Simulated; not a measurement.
Species: Mn III. Configuration: [Ar] 3d5.

Calculated with a radial shooting solver on a logarithmic mesh with Libxc functionals: scalar-relativistic Kohn-Sham, XLYP, spin-polarised, spherical densities, finite nucleus; open shells are filled with parallel spins first; Fermi nuclear charge, rms radius 3.7057 fm.

Energy parts (hartree):
| part | energy |
|---|---|
| total | -1158.14519 |
| kinetic | 1171.03013 |
| electron-nucleus | -2749.55976 |
| Hartree | 472.72193 |
| exchange-correlation | -52.33748 |

Orbitals (lengths in bohr, moments of r in powers of bohr; <r^-3> diverges for s and p1/2; r(90%) holds 90 % of the orbital's charge):
orbital  occ.  eigenvalue (hartree)  r(90%)  <r^-3>
1s down     1             -237.0359   0.109       -
1s up       1             -237.0354   0.109       -
2s up       1             -27.99269   0.434       -
2s down     1             -27.91633   0.433       -
2p up       3             -23.81090   0.406   418.2
2p down     3             -23.75252   0.405   419.8
3s up       1              -3.86274    1.28       -
3s down     1              -3.67205    1.28       -
3p up       3              -2.71448    1.39   51.69
3p down     3              -2.52942    1.41   50.64
3d up       5              -0.94484    1.94   4.287
3d down     0              -0.78508    2.15   3.912

The highest occupied level is 3d up at -25.710 eV. Summed over all electrons, <r^2> = 16.39 bohr^2, which gives a Langevin (diamagnetic) susceptibility term of -13 x 10^-6 cm^3/mol. Spin moment in Bohr magnetons: 5. For comparison, the ionisation energy in NIST's Atomic Spectra Database is 33.67 eV (measured). In exact Kohn-Sham theory the highest level is minus the ionisation energy, but local and semilocal functionals leave it too shallow, through self-interaction and a potential that decays too fast; potentials with the right tail come closer.

Time and hardware: the calculation behind this took 0.19 s on one thread (processor not recorded).
